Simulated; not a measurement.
`BC[SiH](O)F` + `[CH3][AlH2]` → `B[CH2][AlH][CH3]` + `O[SiH2]F`  (formal exchange of groups at a C–Si bond)

Computed with an electronic-structure code on PBE0-D4/def2-TZVP structures; ΔE is electronic, products minus reactants. CCSD(T)/CBS adds triple-zeta CCSD(T) − MP2 to the extrapolated MP2 energy (def2 sets, frozen cores). This one scheme is used for every species. DFT in def2-TZVPP. Each species was taken in one conformer, which may not be the lowest.

**Question.** Is it downhill or uphill in electronic energy at CCSD(T)/CBS, and by how much? (Best estimate.)

**Answer.** The calculation gave: Downhill: ΔE = -0.19 eV.

**Question.** What do these levels give: B97M-V, PBE0-D4, r2SCANh-D4, PBE0, LC-ωPBE, MP2/def2-QZVPP? (An estimate is asked.)

**Answer.** The calculation gave: B97M-V -0.07, PBE0-D4 -0.18, r2SCANh-D4 -0.18, PBE0 -0.19, LC-ωPBE -0.15, MP2/def2-QZVPP -0.21 eV.

Largest T1 diagnostic among the species: 0.012.

From PBE to PBE0 (25 % exact exchange), in def2-TZVPP and without D4, ΔE moves by +0.03 eV. Leaving LDA and LC-ωPBE aside and taking each functional with its dispersion term where it has one, the values, not all of them listed here, spread over 0.14 eV, from PBE-D4 to B97M-V. In def2-TZVPP, CCSD(T) changes the Hartree–Fock value by −0.10 eV (the triples alone add −0.02 eV) and MP2 changes it by −0.13 eV.

Wall times of runs on species here (6 to 12 atoms): PBE-D4/def2-TZVPP single point (4 runs), 1.3 to 2.5 s each on 2 to 4 threads; CCSD(T)/def2-QZVPP single point, 6.2 min on 2 threads. They ran on AMD EPYC 9R45 or Arm Neoverse V1 (where recorded). Some hosts were shared, and the program was a development build.
